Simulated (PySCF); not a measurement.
**Calculated NMR data**

Non-relativistic Hamiltonian, one conformer, no solvent, equivalent nuclei averaged. Shieldings: GIAO PBE0/pcSseg-1; GFN2-xTB geometry; PySCF.

Chemical shifts δ = σref − σ; TMS for 1H, 13C, all at this level. Splittings of carbon signals by F and P are missing where no couplings were computed. Where no couplings were computed, multiplicities follow the n + 1 count of equivalent neighbours, and m marks all less simple cases (inequivalent or close neighbours, rings, F or P nearby). Shifts are as computed. Against solution values, carbons near 30 ppm lie about +3 ppm off and those near 130 ppm about +5 ppm. Of 1211 compounds with measured shifts, 218 miss one by over three times the rms of a fit or turn the order of signals round; such compounds aren't used in these exercises.

**1.** `InChI=1S/C8H8O4/c1-11-6-5(4-2-3-4)7(9)12-8(6)10/h4H,2-3H2,1H3`. 1H NMR (600 MHz, computed): δ 4.45 (s, 3H), 1.83 (m, 1H), 1.44 (m, 2H), 1.02 (m, 2H). 13C{1H} NMR (computed): δ 169.2 (C), 167.5 (C), 160.3 (C), 128.6 (C), 61.3 (CH3), 12.1 (CH2), 10.9 (CH).

**2.** SMILES CP(C)C/P=C/F, C$_{4}$H$_{9}$FP$_{2}$. 1H NMR (600 MHz, computed): δ 9.85 (m, 1H), 1.75 (m, 2H), 1.15 (m, 6H). 13C{1H} NMR (computed): δ 231.3 (CH), 27.3 (CH2), 19.3 (CH3).

Of two timed runs behind this (PBE0/pcSseg-1 NMR shielding; inputs of 16 to 20 atoms), the shorter took 17 s of wall time and the longer 56 s, on one thread of AMD EPYC 9R14 (where recorded). Some hosts were shared with other jobs, which can slow a run.
